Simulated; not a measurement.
Computed with an electronic-structure code on PBE0-D4/def2-TZVP structures; ΔE is electronic, products minus reactants. CCSD(T)/CBS adds triple-zeta CCSD(T) − MP2 to the extrapolated MP2 energy (def2 sets, frozen cores). Double bonds are as drawn, so ΔE can hold a change between cis and trans. For Se outer-core shells are correlated without core-valence functions, which leaves a few kJ/mol of doubt a bond. Scalar relativity is left out up to krypton. Each species was taken in one conformer, which may not be the lowest.

Reaction (redistribution): `B/C=C/[Se][SiH3]` + `B[Se]C` → `C[Se][Se][SiH3]` + `B/C=C/B`

| species | CCSD(T)/def2-TZVPP energy (Eh) |
| --- | --- |
| `B/C=C/[Se][SiH3]` | -2794.21057 |
| `B[Se]C` | -2465.95147 |
| `C[Se][Se][SiH3]` | -5130.96842 |
| `B/C=C/B` | -129.17379 |

Q: Work out ΔE.

A: ΔE = (-5130.96842) + (-129.17379) − (-2794.21057) − (-2465.95147) = 0.01983 Eh = +0.54 eV. CCSD(T)/CBS gives +0.46 eV.

Largest T1 diagnostic among the species: 0.013.

In def2-TZVPP, CCSD(T) changes the Hartree–Fock value by +0.33 eV (the triples alone add +0.05 eV) and MP2 changes it by +0.37 eV. From PBE to PBE0 (25 % exact exchange), in def2-TZVPP and without D4, ΔE moves by −0.08 eV.

Wall times of runs on species here (8 to 12 atoms): PBE0-D4/def2-TZVPP single point (4 runs), 2.6 to 5 s each; PBE0-D4/def2-TZVP vibrational analysis (3 runs), 2 to 3.3 min each. They ran on 2 to 4 threads of Arm Neoverse V1 or Arm Neoverse V2 (where recorded). Some hosts were shared with other jobs. The program was a development build.
